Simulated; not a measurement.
The numbers below are computed, except where a source is named.
All-electron atom: Cl II in [Ne] 3s2 3p3.5 3d0.5 (fractional occupations, a model configuration).

Code: a radial shooting solver on a logarithmic mesh with Libxc functionals. Model: scalar-relativistic Kohn-Sham, r2SCAN, spin-polarised, spherical densities, finite nucleus; open shells are filled with parallel spins first; meta-GGA in the generalised Kohn-Sham scheme; Fermi nuclear charge, rms radius 3.3654 fm.

Energy parts (eV):
total: -12540.660
kinetic: 12598.657
electron-nucleus: -29688.658
Hartree: 5307.626
exchange-correlation: -758.285

Orbitals (lengths in bohr, moments of r in powers of bohr; r(90%) holds 90 % of the orbital's charge):
| orbital | occ. | eigenvalue (eV) | r(90%) |
|---|---|---|---|
| 1s up | 1 | -2781.508 | 0.162 |
| 1s down | 1 | -2780.862 | 0.162 |
| 2s up | 1 | -272.8797 | 0.691 |
| 2s down | 1 | -272.4822 | 0.691 |
| 2p up | 3 | -209.8805 | 0.673 |
| 2p down | 3 | -209.1185 | 0.673 |
| 3s up | 1 | -36.0673 | 2.22 |
| 3s down | 1 | -31.7941 | 2.26 |
| 3p up | 3 | -22.5328 | 2.56 |
| 3p down | 0.5 | -18.4565 | 2.65 |
| 3d up | 0.5 | -5.1389 | 4.84 |

The highest occupied level is 3d up at -5.139 eV. Summed over all electrons, <r^2> = 23.36 bohr^2, which gives a Langevin (diamagnetic) susceptibility term of -18.5 x 10^-6 cm^3/mol. The density falls to 0.001 e/bohr^3 at r = 3.70 bohr. The spin density at the nucleus is 0.1707 e/bohr^3 (1s -0.4913, 2s 0.4063, 3s 0.2557). The electron density at the nucleus is 3603 e/bohr^3 (large components only). Spin moment in Bohr magnetons: 3.

Timing: the calculation behind this took 0.13 s (wall time) on one thread (processor not recorded).
